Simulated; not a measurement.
Reaction (formal exchange of groups at a Zr–N bond): `C[O][Zr]1234([NH2])([N](C)C)[C@H]5[C@@H]1[C@@H]2[C@@H]3[C@H]54` + CH₄ → `C[O][Zr]1234([CH3])([N](C)C)[C@H]5[C@@H]1[C@@H]2[C@@H]3[C@H]54` + NH₃

Program: an electronic-structure code. Geometries: PBE0-D4/def2-TZVP. ΔE: electronic, gas phase. CBS: MP2 limit from def2 TZ/QZ plus the TZ coupled-cluster correction, frozen cores. This one scheme is used for every species. Functionals use def2-TZVPP. HSE06 is defined as in plane-wave codes. def2 core potentials past Kr. For Zr outer-core shells are correlated without core-valence functions, which leaves a few kJ/mol of doubt a bond. Each species was taken in one conformer, which may not be the lowest. Close contacts that the SMILES don't draw, and that count in the energies: H···Zr 2.69 Å in `C[O][Zr]1234([CH3])([N](C)C)[C@H]5[C@@H]1[C@@H]2[C@@H]3[C@H]54`.

`C[O][Zr]1234([NH2])([N](C)C)[C@H]5[C@@H]1[C@@H]2[C@@H]3[C@H]54`:

Cartesian coordinates in Å:
```
C 3.191 0.664 -0.901
O 1.822 0.478 -0.836
Zr 0.101 -0.293 -0.401
N -0.662 -1.339 -2.005
N -1.100 1.370 -0.337
C -2.535 1.260 -0.315
C -0.655 2.714 -0.076
C 0.684 -0.828 1.989
C -0.717 -0.984 1.881
C -0.963 -2.096 1.052
C 0.283 -2.636 0.660
C 1.299 -1.859 1.247
H 3.436 1.733 -0.896
H 3.603 0.227 -1.819
H 3.699 0.199 -0.046
H -0.859 -2.322 -2.112
H -0.807 -0.884 -2.898
H -2.999 1.923 -1.061
H -2.960 1.530 0.666
H -2.851 0.239 -0.549
H 0.435 2.775 -0.119
H -1.058 3.420 -0.818
H -0.976 3.074 0.915
H 1.195 -0.054 2.545
H -1.463 -0.351 2.337
H -1.935 -2.466 0.758
H 0.431 -3.489 0.014
H 2.362 -2.003 1.123
```

CH₄:

Z-matrix (Å, degrees):
```
C
H 1 1.090
H 1 1.090 2 109.5
H 1 1.090 2 109.5 3 -120.0
H 1 1.090 2 109.5 3 120.0
```

`C[O][Zr]1234([CH3])([N](C)C)[C@H]5[C@@H]1[C@@H]2[C@@H]3[C@H]54`:

Cartesian coordinates in Å:
```
C 0.598 0.178 3.397
O 0.596 0.123 2.013
Zr 0.203 -0.259 0.159
C 2.161 -1.085 -0.605
N 0.041 1.500 -0.868
C -0.773 2.084 -1.895
C 1.054 2.427 -0.408
C -1.384 -1.348 -1.514
C -2.187 -0.756 -0.516
C -1.952 -1.440 0.696
C -0.999 -2.449 0.446
C -0.647 -2.392 -0.921
H -0.178 -0.471 3.822
H 1.566 -0.148 3.795
H 0.414 1.200 3.747
H 2.444 -2.028 -0.124
H 2.176 -1.247 -1.687
H 2.948 -0.354 -0.373
H -1.535 1.384 -2.239
H -1.285 2.993 -1.541
H -0.171 2.378 -2.768
H 0.612 3.349 -0.002
H 1.742 2.711 -1.217
H 1.666 1.989 0.391
H -1.324 -1.040 -2.548
H -2.858 0.080 -0.649
H -2.406 -1.217 1.650
H -0.591 -3.132 1.177
H 0.068 -3.029 -1.419
```

NH₃:

Z-matrix (Å, degrees):
```
N
H 1 1.013
H 1 1.013 2 107.1
H 1 1.013 2 107.1 3 -114.5
```

| level | ΔE (kJ/mol) |
| --- | --- |
| B97M-V | 99.2 |
| HSE06-D4 | 96.4 |
| PBE | 98.8 |
| HF/CBS(def2) | 108.0 |

What does CCSD(T)/CBS give? (An estimate is asked.)

The program gave: +93.7 kJ/mol. The listed levels differ from it by 5.5, 2.7, 5.1, 14.3 kJ/mol.

Largest T1 diagnostic among the species: 0.015.

At CCSD(T), def2-SVP lies +16.6 kJ/mol from the extrapolated value and def2-TZVPP −0.3 kJ/mol. In def2-TZVPP, CCSD(T) changes the Hartree–Fock value by −14.9 kJ/mol (the triples alone add −1.2 kJ/mol) and MP2 changes it by −15.3 kJ/mol.

CCSD(T)/CBS has its own doubt, a few kJ/mol and more with outer-core shells, so smaller differences from it don't rank the levels.

Wall times of runs on species here (4 to 29 atoms): PBE0-D4/def2-TZVPP single point (4 runs), 0.25 to 12 s each on 2 to 11 threads, plus one NVIDIA H100 GPU for 2 of the runs; B97M-V/def2-TZVPP single point (4 runs), 1 to 13 s each on 2 to 11 threads, plus one NVIDIA H100 GPU for 2 of the runs; CCSD(T)/def2-SVP single point (4 runs), 0.2 to 11 s each on 2 to 11 threads, plus one NVIDIA H100 GPU for 2 of the runs; PBE0-D4/def2-TZVP vibrational analysis (2 runs), 1.7 to 7.5 s each on 2 threads; PBE0-D4/def2-TZVP relaxation (4 runs), 0.85 to 91 s each on 2 to 11 threads, plus one NVIDIA H100 GPU for 2 of the runs; CCSD(T)/def2-TZVPP single point (4 runs), 0.55 s to 3.1 min each on 2 to 11 threads, plus one NVIDIA H100 GPU for 2 of the runs. The processor was AMD EPYC 7R13 (where recorded). Some hosts were shared with other jobs. The program was a development build.
